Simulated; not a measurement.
Reactions of CH$_{6}$OSSi$_{2}$ (`[SiH3]OC1[SiH2]S1`).

Program: an electronic-structure code. Geometries: PBE0-D4/def2-TZVP. ΔE: electronic, gas phase. CCSD(T)/CBS adds triple-zeta CCSD(T) − MP2 to the extrapolated MP2 energy (def2 sets, frozen cores). This one scheme is used for every species, atoms too. Open shells (•) are unrestricted, without spin–orbit coupling. Spin–orbit coupling would lower the free atoms: a little for C, O, S, Si. One conformer a species, not always the lowest.

```tsv
reaction	HF/CBS(def2) (kcal/mol)	CCSD(T)/CBS(def2) (kcal/mol)
`[SiH3]OC1[SiH2]S1` → `O[Si]1(S)C[SiH2]1`	-18.1	-23.5
`[SiH3]OC1[SiH2]S1` → `OC1([SiH3])[SiH2]S1`	25.1	19.0
`[SiH3]OC1[SiH2]S1` → `OC1[SiH2]S1` + `[SiH2]`	73.6	75.5
`[SiH3]OC1[SiH2]S1` + `C=C=C(O)Cl` → `C=C=C(Cl)O[SiH3]` + `OC1[SiH2]S1`	-1.6	-1.0
`[SiH3]OC1[SiH2]S1` + H₂O → `OC1[SiH2]S1` + `O[SiH3]`	-3.3	-0.3
`[SiH3]OC1[SiH2]S1` → `SC1O[SiH2][SiH2]1`	12.2	9.9
`[SiH3]OC1[SiH2]S1` → `[SiH3]S[SiH]1CO1`	-12.1	-13.3
`[SiH3]OC1[SiH2]S1` + BH₃ → `BC1[SiH2]S1` + `O[SiH3]`	-30.2	-34.0
`[SiH3]OC1[SiH2]S1` + `[SiH3][NH][AlH][Cl]` → `[SiH3][N]([SiH3])[AlH][Cl]` + `OC1[SiH2]S1`	8.4	5.7
`[SiH3]OC1[SiH2]S1` → C• + 6 H• + O• + S• + 2 Si•	631.8	884.7
```

Largest T1 diagnostic: 0.014, for `[SiH2]`.

Wall-clock times of runs on species here: PBE0-D4/def2-TZVP vibrational analysis (11 runs), 0.8 s to 3.2 min each. They ran on 2 to 4 threads of various AMD EPYC and Arm Neoverse processors (where recorded), plus one NVIDIA H100 GPU for one of the runs. Some shared hosts and GPUs; development build.
